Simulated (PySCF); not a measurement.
Ga(F)2(OH)(SH2) (F2GaH3OS), SMILES S.[OH][Ga]([F])[F] (of its parts, which are bonded in the computed structure), neutral, multiplicity 1.

Coordinates come from a PBE0-D3(BJ)/def2-SVP optimisation. The structure was generated by enumeration; whether it is a known compound was not checked. The values are those of a single conformer.

Two levels are set side by side: PBE/def2-TZVP (PySCF) and PBE0/def2-TZVP (PySCF). Same geometry, gas phase. Differences are taken from unrounded values.

```json
[
 {"quantity": "orbital gap (eV)", "PBE0": "8.03"},
 {"quantity": "highest occupied level (eV)", "PBE0": "-8.85"},
 {"quantity": "lowest empty level (eV)", "PBE0": "-0.82"},
 {"quantity": "dipole moment (D)", "PBE0": "3.91"},
 {"quantity": "mean polarisability (bohr³)", "PBE0": "47.2"}
]
```

Q: What does PBE give, and how far is it from PBE0? (An estimate is asked for; the answer gives what the named calculation found.)

A: 
```csv
quantity,PBE,PBE minus PBE0
orbital gap (eV),5.33,-2.70
highest occupied level (eV),-7.16,1.70
lowest empty level (eV),-1.82,-1.00
dipole moment (D),3.84,-0.07
mean polarisability (bohr³),50.3,3.0
```

PBE's occupied levels lie high since its potential decays too fast outside the molecule; exact exchange lowers them and widens the gap. PBE's more diffuse valence density responds more strongly to a field. Differences between two approximate levels are no errors against the true value.

Rough cost on one machine, each run with all the roots and properties that it gave: PBE0 against PBE within a factor of 2.
